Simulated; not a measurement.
Species: the thorium ion Th+. Configuration: [Rn] 6d1 7s2 (the NIST ground configuration).

Calculated with a radial shooting solver on a logarithmic mesh with Libxc functionals: non-relativistic Kohn-Sham, LDA (Slater exchange, Perdew-Wang correlation), spin-unpolarised, spherical densities, point nucleus; relativity is left out, which matters for an element this heavy.

Energy parts (eV):
| part | energy |
|---|---|
| total | -662692.51 |
| kinetic | 662504.00 |
| electron-nucleus | -1571406.64 |
| Hartree | 257352.09 |
| exchange-correlation | -11141.96 |

Orbitals (lengths in bohr, moments of r in powers of bohr; r(max) is where P^2 peaks; r(90%) holds 90 % of the orbital's charge):
orbital  occ.  eigenvalue (eV)       <r^4>      <r>   r(max)  r(90%)
1s          2        -95912.90   3.588e-07  0.01681  0.01116  0.0299
2s          2        -16562.15  0.00005637  0.07042  0.06044   0.108
2p          6        -16014.30  0.00003497  0.05939  0.04677  0.0957
3s          2        -4146.349    0.001829   0.1757   0.1636   0.256
3p          6        -3879.027    0.001590   0.1667   0.1534   0.248
3d         10        -3378.089    0.001021   0.1446   0.1196   0.223
4s          2        -1037.001     0.03625   0.3769   0.3582   0.537
4p          6        -914.8533     0.03751   0.3768   0.3550   0.543
4d         10        -687.0934     0.03968   0.3742   0.3429   0.552
4f         14        -372.5896     0.04283   0.3638   0.2924   0.564
5s          2        -233.4876      0.6624   0.7850   0.7430    1.11
5p          6        -187.1089      0.8136   0.8210   0.7679    1.17
5d         10        -106.6318       1.387   0.9208   0.8325    1.34
6s          2         -44.0211       15.30    1.716    1.583    2.43
6p          6         -30.6267       24.60    1.914    1.729    2.74
6d          1         -11.5540       106.7    2.666    2.239    3.97
7s          2          -9.1447       490.3    4.085    3.711    5.80

The highest occupied level is 7s at -9.145 eV. Summed over all electrons, <r^2> = 97.55 bohr^2, which gives a Langevin (diamagnetic) susceptibility term of -77.3 x 10^-6 cm^3/mol. For comparison, the ionisation energy in NIST's Atomic Spectra Database is 12.1 eV (measured). In exact Kohn-Sham theory the highest level is minus the ionisation energy, but local and semilocal functionals leave it too shallow, through self-interaction and a potential that decays too fast; potentials with the right tail come closer.

Beside tabulated values, note that spin-unpolarised runs miss the spin-polarisation part of the exchange energy of open shells.

Cost: the run behind this took 0.14 s of wall time on one thread (processor not recorded).
